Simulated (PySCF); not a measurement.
## Frontier orbitals and the lowest excitations

Species: Hf(C5H4SMe)Cl3, C6H7Cl3HfS (singlet state).
Cartesian coordinates in Å at the PBE0-D3(BJ)/def2-SVP level; atoms count from 1:
```
atom  x, y, z in Å
Hf1    0.1769   -0.4908   -1.6337
C2    -0.1279   -0.3782    0.8288
S3    -1.7911   -0.3706    1.3740
C4    -2.1823    1.3872    1.3489
C5     0.7062    0.7161    0.4702
C6     1.9334    0.1914   -0.0124
C7     1.8614   -1.2178    0.0406
C8     0.5877   -1.5760    0.5500
H9    -3.2337    1.4578    1.6577
H10   -2.0802    1.7973    0.3339
H11   -1.5615    1.9455    2.0635
H12    0.4462    1.7701    0.5349
H13    2.7715    0.7761   -0.3897
H14    2.6346   -1.9123   -0.2868
H15    0.2120   -2.5873    0.6961
Cl16   1.8351   -0.4964   -3.3051
Cl17  -1.1364    1.4246   -2.1217
Cl18  -1.1083   -2.4197   -2.0715
```

Method: PySCF 2.14.0, density-fitted response routines, TDDFT B3LYP/def2-SVPD, vertical, gas phase, core orbitals frozen in the response, def2 core potentials past Kr. Spin–orbit coupling is left out. The geometry optimisation had not met its thresholds, so the values belong to a structure short of the stationary point.

Frontier orbitals with the atoms that hold most of them (Löwdin shares over 4%, at most four atoms; ? is withheld):

```
orbital  ε (eV)                               atoms
 HOMO-3   -8.65        Cl16 36%, Cl17 34%, Cl18 23%
 HOMO-2   -8.50   Cl16 31%, Cl18 22%, S3 12%, C2 8%
 HOMO-1   -7.79  C5 18%, C8 17%, Cl18 17%, Cl17 12%
   HOMO   -6.56                                   ?
   LUMO       ?                                   ?
 LUMO+1   -1.85   Hf1 52%, Cl18 10%, Cl17 9%, C2 7%
 LUMO+2   -1.49  Hf1 66%, Cl16 9%, Cl18 9%, Cl17 8%
```

(1) Give the leading atoms of the HOMO.

(2) Which atoms hold the LUMO, and with what shares?

(3) What is the LUMO energy, and the HOMO–LUMO gap?

## Answers

(1) S3 (bonded to 2 C) 44%; C2 (bonded to 2 C, Hf and S) 10%; C6 (bonded to 2 C, Hf and H) 7%; C7 (bonded to 2 C, Hf and H) 6%. By element: sulfur 44%, carbon 24% or more.

(2) Hf1 (bonded to 5 C and 3 Cl) 51%; Cl16 (bonded to Hf) 12%; C7 (bonded to 2 C, Hf and H) 8%; C6 (bonded to 2 C, Hf and H) 7%. By element: hafnium 51%, carbon 15% or more, chlorine 12% or more.

(3) ε(LUMO) = -2.01 eV; the gap is 4.55 eV (0.1673 hartree).

**Question.** The HOMO–LUMO gap is 4.55 eV. Where does the response calculation put the lowest singlet, and from which orbitals?

**Answer.** S1 is at 3.71 eV (f = 0.0020), 0.84 eV below the gap, made of HOMO→LUMO (98%). 

**Question.** One configuration dominates each of S1, S2, S4 and S5. Which, and how do the shares of the two leading atoms of either orbital change from the occupied to the empty one?

**Answer.** 
- S1 (3.71 eV, f 0.0020), HOMO→LUMO (98%): S3 44% → at most 7%, C2 10% → at most 7%, Hf1 at most 7% → 51%, Cl16 at most 7% → 12%; the Löwdin share of hafnium is at most 7% in HOMO and 51% in LUMO (ligand-to-metal charge transfer by this measure)
- S2 (3.99 eV, f 0.046), HOMO→LUMO+1 (83%): S3 44% → at most 8%, C2 10% → 7%, Hf1 at most 7% → 52%, Cl18 at most 7% → 10%; the Löwdin share of hafnium is at most 7% in HOMO and 52% in LUMO+1 (ligand-to-metal charge transfer by this measure)
- S4 (4.83 eV, f 0.021), HOMO-1→LUMO (96%): C5 18% → at most 7%, C8 17% → at most 7%, Hf1 at most 13% → 51%, Cl16 at most 13% → 12%; the Löwdin share of hafnium is at most 13% in HOMO-1 and 51% in LUMO (ligand-to-metal charge transfer by this measure)
- S5 (4.94 eV, f 0.0090), HOMO-1→LUMO+1 (96%): C5 18% → at most 8%, C8 17% → at most 8%, Hf1 at most 13% → 52%, Cl18 17% → 10%; the Löwdin share of hafnium is at most 13% in HOMO-1 and 52% in LUMO+1 (ligand-to-metal charge transfer by this measure)

Time: 3.4 min (grids of density and orbitals included); peak memory 1.6 GiB. Hardware: one thread, Arm Neoverse V1 (aarch64), shared host.
